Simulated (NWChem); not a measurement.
```json
[
 {"": "A", "SMILES": "[F][Be][O][SiH3]", "formula": "BeSiH3OF", "geometry optimised at": "PBE-D3(BJ)/def2-SVP"},
 {"": "B", "SMILES": "[Cl][Be][OH]", "formula": "BeHOCl", "geometry optimised at": "PBE0-D3(BJ)/def2-TZVP"},
 {"": "C", "SMILES": "C[CH](C)[Be][NH2]", "formula": "C3H9BeN", "geometry optimised at": "B3LYP/6-31G* (spherical d)"},
 {"": "D", "SMILES": "[NH]=[Cr](=[NH])([F])[Cl]", "formula": "CrN2H2ClF", "geometry optimised at": "PBE0/def2-SVP"}
]
```

Question: Rank by dipole moment, lowest first, as NWChem gives it at PW6B95/6-31G*. Flexible species stand in one conformer each, which need not be the lowest.

Answer: A (1.16 D), C (1.43 D), B (2.34 D), D (4.80 D)
